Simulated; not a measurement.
Consider the formal exchange of groups at the Al–C bond: `N=[CH][AlH][F]` + `OB(F)CF` → `O[B](F)[AlH][F]` + `N=CCF`.

Program: an electronic-structure code. Geometries: PBE0-D4/def2-TZVP. ΔE: electronic, gas phase. CCSD(T)/CBS adds triple-zeta CCSD(T) − MP2 to the extrapolated MP2 energy (def2 sets, frozen cores). Functionals use def2-TZVPP. B3LYP here is the variant with VWN-RPA as its local correlation; programs differ in this. HSE06 is defined as in plane-wave codes. Each species was taken in one conformer, which may not be the lowest.

Question: Is it downhill or uphill in electronic energy at CCSD(T)/CBS, and by how much? (An estimate is asked.)

Answer: the program gave: Uphill: ΔE = +9.0 kcal/mol.

Question: What do these levels give: BLYP-D4, B3LYP-D4, r2SCAN0-D4, HSE06-D4, B2PLYP, PBE-QIDH, r2SCAN, BHLYP, LC-ωPBE, HF/def2-SVP, HF/def2-TZVPP, CCSD/CBS(def2)? (Estimate.)

Answer: The calculation gave: BLYP-D4 8.4, B3LYP-D4 8.7, r2SCAN0-D4 8.6, HSE06-D4 7.1, B2PLYP 9.0, PBE-QIDH 8.1, r2SCAN 8.4, BHLYP 9.1, LC-ωPBE 7.4, HF/def2-SVP 10.2, HF/def2-TZVPP 9.2, CCSD/CBS(def2) 9.1 kcal/mol.

Largest T1 diagnostic among the species: 0.014.

Leaving LDA and LC-ωPBE aside and taking each functional with its dispersion term where it has one, the values, not all of them listed here, spread over 3.3 kcal/mol, from PBE-D4 to B97M-V. LDA lies −0.7 kcal/mol from PBE without D4. From BLYP to BHLYP (50 % exact exchange), in def2-TZVPP and without D4, ΔE moves by +0.8 kcal/mol.

Wall times of runs on species here (7 to 8 atoms): BLYP-D4/def2-TZVPP single point (4 runs), 0.8 to 3.4 s each; PBE-D4/def2-TZVPP single point (4 runs), 1 to 4.1 s each; B97M-V/def2-TZVPP single point (4 runs), 2.9 to 9.6 s each; PBE0-D4/def2-TZVP vibrational analysis (4 runs), 39 s to 2.8 min each. They ran on 2 threads of various AMD EPYC, Arm Neoverse and Intel Xeon processors. The hosts were shared, and the program was a development build.
